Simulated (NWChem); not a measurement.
```tsv
	SMILES	formula	geometry optimised at
A	FC[Si@H](Cl)[SiH2]Cl	CH5Cl2FSi2	PBE0/def2-SVP
B	C(/Cl)=C/[SiH3]	C2H5ClSi	PBE0/def2-SVP
C	N[Si]S	SiNH3S, singlet	PBE0/def2-SVP
D	O[Si](F)(O)F	SiH2O2F2	PBE0/def2-SVP
```

**Question.** Rank by solvation free energy in water, lowest first, as NWChem gives it at PBE0/def2-SVP with SMD on gas-phase geometries. Flexible species stand in one conformer each, which need not be the lowest.

**Answer.** D (-9.2 kcal/mol), C (-3.5 kcal/mol), A (-0.4 kcal/mol), B (1.6 kcal/mol)
